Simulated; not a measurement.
Bk91+, configuration [He] 2s2 2p2.

Calculated with a radial shooting solver on a logarithmic mesh with Libxc functionals: Dirac Kohn-Sham, BLYP, spin-unpolarised, spherical densities, point nucleus; open shells are shared between the two j in proportion to 2j + 1.

Energy parts (hartree):
| part | energy |
|---|---|
| total | -16083.1947 |
| kinetic | 22540.1112 |
| electron-nucleus | -39005.7999 |
| Hartree | 518.4360 |
| exchange-correlation | -135.9420 |

Orbitals (lengths in bohr, moments of r in powers of bohr; <r^-3> diverges for s and p1/2; r(90%) holds 90 % of the orbital's charge):
orbital,occ.,eigenvalue (hartree),r(90%),<r^-3>,<r^4>
1s1/2,2,-5304.877,0.0234,-,1.440e-07
2s1/2,2,-1323.128,0.0800,-,0.00001694
2p1/2,0.666667,-1305.208,0.0686,-,9.252e-06
2p3/2,1.33333,-1106.935,0.0819,46680,0.00001859
3s1/2,0,-554.8975,0.182,-,0.0004573
3p1/2,0,-548.7136,0.171,-,0.0003575
3p3/2,0,-492.1670,0.193,14670,0.0005731

The highest occupied level is 2p3/2 at -30121 eV. For comparison, the ionisation energy in NIST's Atomic Spectra Database is 35500 eV (theoretical). In exact Kohn-Sham theory the highest level is minus the ionisation energy, but local and semilocal functionals leave it too shallow, through self-interaction and a potential that decays too fast; potentials with the right tail come closer.

Beside tabulated values, note that spin-unpolarised runs miss the spin-polarisation part of the exchange energy of open shells.

Timing: the calculation behind this took 0.05 s on one thread (processor not recorded).
